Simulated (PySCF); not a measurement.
B97-3 single point of singlet AtI₃ at its PBE0 minimum.

Input, equivalent to the run apart from its starting density:

```python
from pyscf import gto, scf, dft
mol = gto.M(atom='''
At    -0.000000     0.000000    -0.000000
I      2.914496     0.000027     0.000001
I     -1.457271     2.524014    -0.000000
I     -1.457225    -2.524041    -0.000001''',
    basis={'At': 'def2-SVP', 'I': 'def2-SVP'},
    ecp={'At': 'def2-SVP', 'I': 'def2-SVP'},
    charge=0, spin=0)
mf = dft.RKS(mol, xc='HYB_GGA_XC_B97_3')
mf.grids.atom_grid = (75, 302)
aux = {'At': 'def2-universal-JKFIT', 'I': 'def2-universal-JKFIT'}
mf = mf.density_fit(auxbasis=aux)
mf.conv_tol = 1e-08
mf.diis_space = 10
mf.max_cycle = 60
mf.verbose = 4
mf.kernel()
```

Excerpt of the output:

```
init E= -1155.82039262524
  HOMO = -0.27205767295547  LUMO = -0.155805573325166  gap/eV = 3.16338
cycle= 1 E= -1155.82070386401  delta_E= -0.000311  |g|= 0.0106  |ddm|= 0.0731
  HOMO = -0.27274150428141  LUMO = -0.157219321137709  gap/eV = 3.14352
cycle= 2 E= -1155.82066899916  delta_E= 3.49e-05  |g|= 0.0133  |ddm|= 0.0374
  HOMO = -0.272506648605289  LUMO = -0.156437806018649  gap/eV = 3.15839
cycle= 3 E= -1155.82073129599  delta_E= -6.23e-05  |g|= 0.00258  |ddm|= 0.0258
  HOMO = -0.272671084374896  LUMO = -0.156679882469531  gap/eV = 3.15628
cycle= 4 E= -1155.8207335724  delta_E= -2.28e-06  |g|= 0.000256  |ddm|= 0.00476
  HOMO = -0.272633168490737  LUMO = -0.156632707830335  gap/eV = 3.15653
cycle= 5 E= -1155.82073359521  delta_E= -2.28e-08  |g|= 6.98e-05  |ddm|= 0.000724
  HOMO = -0.272639384819  LUMO = -0.156639599058468  gap/eV = 3.15651
cycle= 6 E= -1155.82073359776  delta_E= -2.55e-09  |g|= 1.29e-05  |ddm|= 0.000173
  HOMO = -0.272640069593295  LUMO = -0.156640334898753  gap/eV = 3.15651
Extra cycle  E= -1155.82073359783  delta_E= -7.87e-11  |g|= 1.17e-05  |ddm|= 6.32e-05
converged SCF energy = -1155.82073359783
```

With an element this heavy the missing spin–orbit coupling can shift these numbers.

This run, together with those of the ionised and electron-attached species (not shown), took 9.7 s on 2 threads of a shared Arm Neoverse V1 host, with 104 basis functions; the process peaked at 1.1 GiB.
